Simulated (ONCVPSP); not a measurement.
## How hard is this berkelium (Bk) ONCV potential?

berkelium, optimised norm-conserving Vanderbilt (ONCV), made with ONCVPSP 4.0.1 (LDA (Perdew-Wang 92), scalar-relativistic). Core [Rn], reference 5f9 6d1 7s1. Waves: 7s: rc 3.50 bohr, ncon 3, nbas 8, qcut 1.6 1/bohr, 2 projectors, debl 1.3 Ha; p scattering state at 0.08 Ha: rc 3.40 bohr, ncon 5, nbas 9, qcut 2.4 1/bohr, 3 projectors, debl 3.9 Ha; 6d: rc 3.90 bohr, ncon 4, nbas 8, qcut 3.9 1/bohr, 2 projectors, debl 3.5 Ha; 5f: rc 1.15 bohr, ncon 4, nbas 8, qcut 9.6 1/bohr, 2 projectors, debl 2.2 Ha. Local part: polynomial inside 0.85 bohr (lpopt 2, dvloc0 0 Ha). Core correction: polynomial model core, fcfact 0.5.

Task: For each optimised wave give the share of its norm inside rc, the residual kinetic energy above qcut (Ha) and the cutoffs (Ha) for errors of 10, 1, 0.1 and 0.01 mHa per electron.

Result:

| wave | norm inside rc | residual KE | 10 mHa | 1 mHa | 0.1 mHa | 0.01 mHa |
| --- | --- | --- | --- | --- | --- | --- |
| 7s | 0.416 | 2.4e-03 | 0.6 | 2.5 | 15.0 | 27.7 |
| s projector 2 | 0.196 | 1.5e-01 | 4.4 | 18.7 | 26.6 | 51.1 |
| p projector 1 | 0.264 | 5.7e-03 | 1.7 | 17.6 | 22.1 | 25.1 |
| p projector 2 | 0.165 | 3.6e-01 | 10.8 | 26.7 | 30.7 | 37.6 |
| p projector 3 | 0.131 | 1.5e+00 | 33.3 | 38.1 | 45.4 | 57.4 |
| 6d | 0.586 | 2.0e-07 | 3.2 | 4.5 | 5.5 | 6.5 |
| d projector 2 | 0.197 | 3.0e-04 | 5.6 | 6.8 | 14.6 | 21.1 |
| 5f | 0.531 | 1.7e-02 | 50.3 | 181.4 | 212.1 | 285.1 |
| f projector 2 | 0.135 | 1.3e-02 | 47.2 | 79.3 | 178.0 | 266.4 |

The occupied waves need 181 Ha and 212 Ha for 1 and 0.1 mHa. Note: ghosts flagged at negative energy: s at -276.8 eV, s at -24.3 eV, p at -63.5 eV; GHOST(+) flagged for p at 182.6 eV. A true bound ghost makes a file unfit for plane-wave use. 1 of 4 tests not solved or not reliable.

The ONCVPSP run behind this took 8 s on one thread (processor not recorded).
